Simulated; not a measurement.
The numbers below are computed, except where a source is named.
The phosphorus ion P+, 14 electrons, occupied as [He] 2s2 2p5 3s2 3p2 4p1 (not the ground configuration).

Level of theory: scalar-relativistic Kohn-Sham, exchange-only B88, spin-polarised, spherical densities, point nucleus; open shells are filled with parallel spins first (a radial shooting solver on a logarithmic mesh with Libxc functionals).

Energy parts (hartree):
| part | energy |
|---|---|
| total | -335.96373 |
| kinetic | 337.50844 |
| electron-nucleus | -787.62604 |
| Hartree | 135.48965 |
| exchange | -21.33579 |

Orbitals (lengths in bohr, moments of r in powers of bohr):
orbital,occ.,eigenvalue (hartree),<r^2>,<r^4>
1s up,1,-78.52619,0.01444,0.0005390
1s down,1,-78.44106,0.01441,0.0005366
2s up,1,-7.82540,0.3048,0.1676
2s down,1,-7.67504,0.3070,0.1698
2p up,3,-6.07938,0.2694,0.1550
2p down,2,-5.90736,0.2729,0.1587
3s up,1,-1.19526,3.068,15.00
3s down,1,-1.06131,3.168,16.21
3p up,2,-0.81598,3.839,24.99
3p down,0,-0.68857,4.072,28.53
4p up,1,-0.20551,31.02,1411

The highest occupied level is 4p up at -5.592 eV. The configuration is held as typed, so some empty levels lie below it. Summed over all electrons, <r^2> = 46.93 bohr^2, which gives a Langevin (diamagnetic) susceptibility term of -37.2 x 10^-6 cm^3/mol.

Cost: the calculation behind this needed 0.12 s (wall time) on one thread (processor not recorded).
